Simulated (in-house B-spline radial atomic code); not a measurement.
## Bh⁴⁺: [Rn] 5f14 6d3

All numbers are computed (Dirac-Kohn-Sham wB97X, spherical fractional occupations, exact exchange averaged over the configuration; Fermi nucleus of rms radius 5.97332 fm) with an all-electron radial atomic-structure program (B-spline basis), not measured.

Effective charges: Z_r = [3n² - l(l+1)]/(2<r>) from the radius, Z_e = n√(-2ε) from the energy, and Slater's rules. Values are occupation-weighted means over j. An effective charge above Z reflects the relativistic contraction of the inner shells.

```json
{"shell": "1s", "electrons": "2", "ε (eV)": "-169450", "<r> (bohr)": "0.0107", "Z_r": "140.20", "Z_e": "111.60", "Slater": "106.70"}
{"shell": "2s", "electrons": "2", "ε (eV)": "-33747", "<r> (bohr)": "0.04394", "Z_r": "136.55", "Z_e": "99.61", "Slater": "102.85"}
{"shell": "2p", "electrons": "6", "ε (eV)": "-27197", "<r> (bohr)": "0.04289", "Z_r": "116.58", "Z_e": "89.42", "Slater": "102.85"}
{"shell": "3s", "electrons": "2", "ε (eV)": "-8967", "<r> (bohr)": "0.1157", "Z_r": "116.67", "Z_e": "77.02", "Slater": "95.75"}
{"shell": "3p", "electrons": "6", "ε (eV)": "-7170.2", "<r> (bohr)": "0.1223", "Z_r": "102.21", "Z_e": "68.87", "Slater": "95.75"}
{"shell": "3d", "electrons": "10", "ε (eV)": "-5569.7", "<r> (bohr)": "0.1146", "Z_r": "91.63", "Z_e": "60.70", "Slater": "85.85"}
{"shell": "4s", "electrons": "2", "ε (eV)": "-2528.5", "<r> (bohr)": "0.2487", "Z_r": "96.51", "Z_e": "54.53", "Slater": "79.25"}
{"shell": "4p", "electrons": "6", "ε (eV)": "-1934", "<r> (bohr)": "0.2721", "Z_r": "84.53", "Z_e": "47.69", "Slater": "79.25"}
{"shell": "4d", "electrons": "10", "ε (eV)": "-1346.8", "<r> (bohr)": "0.2847", "Z_r": "73.76", "Z_e": "39.80", "Slater": "67.85"}
{"shell": "4f", "electrons": "14", "ε (eV)": "-842.5", "<r> (bohr)": "0.2725", "Z_r": "66.06", "Z_e": "31.48", "Slater": "56.45"}
{"shell": "5s", "electrons": "2", "ε (eV)": "-657.11", "<r> (bohr)": "0.4979", "Z_r": "75.32", "Z_e": "34.75", "Slater": "49.35"}
{"shell": "5p", "electrons": "6", "ε (eV)": "-458.87", "<r> (bohr)": "0.5644", "Z_r": "64.67", "Z_e": "29.04", "Slater": "49.35"}
{"shell": "5d", "electrons": "10", "ε (eV)": "-254.71", "<r> (bohr)": "0.6512", "Z_r": "52.98", "Z_e": "21.63", "Slater": "35.85"}
{"shell": "6s", "electrons": "2", "ε (eV)": "-144.85", "<r> (bohr)": "1.055", "Z_r": "51.20", "Z_e": "19.58", "Slater": "17.35"}
{"shell": "6p", "electrons": "6", "ε (eV)": "-93.193", "<r> (bohr)": "1.295", "Z_r": "40.94", "Z_e": "15.70", "Slater": "17.35"}
{"shell": "5f", "electrons": "14", "ε (eV)": "-83.053", "<r> (bohr)": "0.8283", "Z_r": "38.03", "Z_e": "12.35", "Slater": "24.45"}
{"shell": "6d", "electrons": "3", "ε (eV)": "-46.103", "<r> (bohr)": "1.817", "Z_r": "28.07", "Z_e": "11.04", "Slater": "6.30"}
```

The least bound orbital is 6d5/2 at -45.2 eV, and it is also the most diffuse (<r> = 1.851 bohr).

Spin-orbit splittings of the orbital energies (j = l + 1/2 above j = l - 1/2 when positive): 2p 8391 eV, 3p 2010 eV, 3d 362.5 eV, 4p 562.8 eV, 4d 95.25 eV, 4f 27.41 eV, 5p 154.4 eV, 5d 22.46 eV, 6p 29.02 eV, 5f 4.147 eV, 6d 2.244 eV.

For the 1s electron the small component carries 18.3 % of the norm, the zero-frequency Breit interaction raises the level by 883.7 eV, self-energy by 673.5 eV, and vacuum polarisation lowers it by 216.2 eV.

The density falls to 0.001 bohr⁻³ at 3.401 bohr; Σ<r²> = 46.929 bohr² gives, by the non-relativistic formula and without the paramagnetism of open shells, a Langevin diamagnetic susceptibility of -37.17×10⁻⁶ cm³/mol.

Run time: the run behind this took 20 s (wall time) on one thread (processor not recorded).
